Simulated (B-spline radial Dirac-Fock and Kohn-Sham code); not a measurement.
**Electron momentum distribution of Po⁷⁶⁺: Compton profiles**

System: Po⁷⁶⁺, 1s2 2s2 2p4.

These are calculated numbers from a radial atomic solver; the model is the impulse approximation on Dirac-Fock densities. pz is in atomic units of momentum; subshell profiles are per electron, for a selection of subshells; open shells are spread over both j values by their weights.

| pz | J total | J 1s1/2 | J 2s1/2 | J 2p3/2 |
| --- | --- | --- | --- | --- |
| 0 | 0.1383 | 0.00850 | 0.0294 | 0.0163 |
| 1.2 | 0.1380 | 0.00849 | 0.0293 | 0.0163 |
| 1.4 | 0.1379 | 0.00849 | 0.0292 | 0.0163 |
| 1.6 | 0.1378 | 0.00849 | 0.0291 | 0.0163 |
| 1.8 | 0.1376 | 0.00849 | 0.0291 | 0.0163 |
| 2 | 0.1375 | 0.00849 | 0.0290 | 0.0163 |
| 2.5 | 0.1370 | 0.00848 | 0.0288 | 0.0163 |
| 3 | 0.1364 | 0.00847 | 0.0285 | 0.0163 |
| 4 | 0.1349 | 0.00845 | 0.0278 | 0.0163 |
| 5 | 0.1330 | 0.00843 | 0.0269 | 0.0163 |
| 7 | 0.1282 | 0.00836 | 0.0247 | 0.0162 |
| 10 | 0.1186 | 0.00821 | 0.0206 | 0.0158 |
| 15 | 0.09898 | 0.00787 | 0.0135 | 0.0145 |
| 20 | 0.07850 | 0.00743 | 0.00765 | 0.0123 |
| 30 | 0.04591 | 0.00636 | 0.00195 | 0.00715 |
| 40 | 0.02714 | 0.00520 | 0.000825 | 0.00350 |
| 60 | 0.01139 | 0.00318 | 0.000719 | 0.000737 |
| 100 | 0.003023 | 0.00108 | 0.000277 | 4.88e-05 |

J(0) = 0.1383. The 2s1/2 subshell gives the largest part, 43 %.

Mean momentum ⟨p⟩ by subshell (a.u.): 1s1/2 94.5, 2s1/2 34.7, 2p1/2 45.1, 2p3/2 38.3.
